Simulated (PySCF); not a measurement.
Constitutional and geometric isomers with formula CH8N2Si. All species are isolated molecules in the gas phase. One relaxed conformer stands for each flexible species; it need not be the lowest. Strings in code marks are SMILES.

All values below come from B3LYP-D3(BJ)/def2-TZVP (PySCF). B3LYP has the VWN-RPA correlation part, as in Gaussian. Delta-SCF ions had no search for a lower state. Excitations are Tamm–Dancoff values on a coarser integration grid. The basis has no diffuse functions, so Rydberg states are missing or too high.

```
species          HOMO (eV)  S1 oscillator strength  S1–T1 gap (TDA) (eV)  S1 excitation (TDA) (eV)  vertical ionisation energy (Delta-SCF) (eV)
---------------  ---------  ----------------------  --------------------  ------------------------  -------------------------------------------
`N[SiH2]NC`          -6.39                   0.011                  0.29                      6.10                                         8.72
`C([SiH3])(N)N`      -6.64                   0.024                  0.28                      5.87                                         8.99
`[SiH2](CN)N`        -6.13                   0.005                  0.20                      5.49                                         8.53
`NCN[SiH3]`          -6.54                   0.043                  0.29                      5.68                                         8.79
```
